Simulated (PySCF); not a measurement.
**A series of derivatives of COC[SiH2]S**

Parent skeleton `[CH3:1][O:2][CH2:3][SiH2:4][SH:5]`; one hydrogen on atom 5 is replaced by X. Hydrogens on one atom are averaged.

PySCF calculation with geometry from GFN2-xTB and σ from GIAO-PBE0/pcSseg-1; a single conformation, gas phase, equivalent nuclei averaged, non-relativistic.

δ = σ(ref) − σ, references computed at the same level: TMS for ¹³C (σref 186.93) and ²⁹Si (σref 349.16) and ¹H (σref 31.72); ¹⁷O (σref 336.08) against H2O; ³³S (σref 503.73) vs CS2.

Parent (X = H): C1 65.4, O2 3.3, C3 65.3, Si4 -31.8, S5 -299.8, H(C1) 3.55, H(C3) 3.18, H(Si4) 4.79 ppm. Effects are Δδ = δ(X) − δ(H), positive for deshielding.

Question: Give Δδ (ppm) for X = tBu, iPr, C2H5, vinyl, cPr, CH3.

Answer: 
```tsv
X	SMILES	C1	O2	C3	Si4	S5	H(C1)	H(C3)	H(Si4)
tBu	COC[SiH2]SC(C)(C)C	+0.3	-1.8	-1.5	-8.8	+235.2	-0.05	+0.15	+0.12
iPr	COC[SiH2]SC(C)C	+0.1	-1.6	-1.7	-13.0	+195.7	-0.05	+0.15	+0.13
C2H5	CCS[SiH2]COC	+0.2	-2.3	-1.6	+2.2	+137.8	-0.05	+0.21	+0.07
vinyl	C=CS[SiH2]COC	-0.3	+5.0	+5.2	-0.5	+233.4	-0.04	+0.27	+0.00
cPr	COC[SiH2]SC1CC1	+0.2	-2.4	-1.7	+0.1	+162.1	-0.06	+0.16	+0.04
CH3	COC[SiH2]SC	-3.0	-5.5	-1.6	+0.1	+64.0	-0.08	+0.69	+0.08
```

Question: Which position responds most, and to which substituents?

Answer: S5: from +64.0 ppm with CH3 to +235.2 ppm with tBu.

Experimental scales use liquid or dissolved standards, which lie at an offset from isolated H2O (liquid H2O: subtract about 36 ppm).

Run times: 7 timed runs behind this (PBE0/pcSseg-1 NMR shielding; inputs of 13 to 25 atoms) took 33 to 68 s of wall time each (median 50 s), on one thread of Arm Neoverse N1 or Arm Neoverse V1. The hosts were shared with other jobs.
